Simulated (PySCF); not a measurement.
# Structure elucidation problem

An unknown has the formula C₆H₇F₅. Its calculated NMR data are:

1H NMR (500 MHz, computed): δ 5.66 (m, 1H), 2.14 (s, 3H), 2.05 (s, 3H).

13C{1H} NMR (computed): δ 159.5 (C), 129.9 (C), 121.7 (C), 121.0 (CH), 30.9 (CH3), 20.8 (CH3).

Theoretical values (PySCF): σ from GIAO-PBE0/pcSseg-1, GFN2-xTB structure. One computed conformer, relativity neglected, no solvent model, fast rotation and ring inversion assumed for equivalent nuclei.

Scale: 1H (σ = 31.72 ppm), 13C (σ = 186.93 ppm) against TMS (reference shieldings calculated alike).

Question: Deduce the structure.

Answer: 
1. Rings plus π bonds: 1 (no ring in the answer).
2. 6 carbon signals for 6 carbons: no two carbons are equivalent.
3. Carbon types of the structure: 3 × C, 1 × CH, 2 × CH3, which accounts for all hydrogens.
4. δC 159.5: fully substituted alkene carbon; as expected for a trigonal carbon in a double bond.
5. δC 129.9: CF3 carbon; 3 electronegative neighbours deshield it.
6. δC 121.7: allylic fully substituted sp3 carbon bonded to 2 F; 2 electronegative neighbours deshield it.
7. δC 121.0: alkene CH; an sp2 carbon of a C=C bond.
8. δC 30.9, 20.8: allylic methyl carbon; a saturated carbon with 1 carbon neighbour and no heteroatom attached.
9. δH 5.66: hydrogen on an alkene CH; a vinylic proton, deshielded by the sp2 carbon and the C=C anisotropy.
10. δH 2.14, 2.05: hydrogen on an allylic methyl carbon; allylic position.

These data were computed for `CC(C)=CC(F)(F)C(F)(F)F`.

The data come from this structure; uniqueness wasn't tested.

Splittings by 19F in the carbon and heteronuclear signals aren't shown, as no couplings were computed. Shifts are as computed. Against solution values, carbons near 30 ppm lie about +3 ppm off and those near 130 ppm about +5 ppm. Of 1211 compounds with measured shifts, 218 miss one by over three times the rms of a fit or turn the order of signals round; such compounds aren't used in these exercises. No couplings were computed; multiplicities are counted from neighbouring protons, with m where these are inequivalent, close in shift, in a saturated or five-membered ring or joined by F or P, and br s for small geminal =CH2 splittings.

The PBE0/pcSseg-1 NMR shielding run behind this (18 atoms in its input) needed 44 s of wall time on one thread (processor not recorded).
